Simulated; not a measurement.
Reactions of `C[O][AlH][SiH2]S`.

Gas-phase electronic energies from the program, PBE0-D4/def2-TZVP geometries. CCSD(T)/CBS is the MP2 limit (def2-TZVPP, def2-QZVPP) plus CCSD(T) − MP2 in def2-TZVPP, frozen cores. This one scheme is used for every species, atoms too. DFT in def2-TZVPP. Open shells (•) are unrestricted, without spin–orbit coupling. Spin–orbit coupling would lower the free atoms: a little for Al, C, O, S, Si. Each species was taken in one conformer, which may not be the lowest.

```csv
reaction,ωB97M-V (kJ/mol)
`C[O][AlH][SiH2]S` → `C[O][AlH][SH]` + `[SiH2]`,172
`C[O][AlH][SiH2]S` + CH₄ → `[CH3][AlH][SiH2]S` + CH₃OH,148
`C[O][AlH][SiH2]S` → Al• + C• + 7 H• + O• + S• + Si•,3948
`C[O][AlH][SiH2]S` + H–F → `C[O][AlH][F]` + `[SiH3]S`,-189
`C[O][AlH][SiH2]S` → `C[O][AlH2]` + `[SiH]S`,159
`C[O][AlH][SiH2]S` + `N[SiH3]` → `[SiH3]N[SiH2]S` + `C[O][AlH2]`,-66
`C[O][AlH][SiH2]S` + CH₃SH → `CS[SiH2]S` + `C[O][AlH2]`,-63
`C[O][AlH][SiH2]S` + NH₃ → `[NH2][AlH][SiH2]S` + CH₃OH,43
`C[O][AlH][SiH2]S` + H₂ → `[AlH2][SiH2]S` + CH₃OH,125
`C[O][AlH][SiH2]S` + `CS[SiH](F)[SiH3]` → `C[O][AlH][SiH2][SiH3]` + `CS[SiH](F)S`,-25
```

Q: Give the CCSD(T)/CBS values in the same order. (Best estimate.)

A: the program gave: 180, 148, 3947, -182, 171, -61, -59, 42, 126, -25 kJ/mol.

Largest T1 diagnostic: 0.018, for Al•.

Wall-clock times of runs on species here (2 to 14 atoms): PBE0-D4/def2-TZVPP single point (22 runs), 0.05 to 8 s each; PBE0-D4/def2-TZVP vibrational analysis (18 runs), 0.15 s to 3.9 min each. They ran on 2 to 4 threads of various AMD EPYC, Arm Neoverse and Intel Xeon processors (where recorded). Some hosts were shared, and the program was a development build.
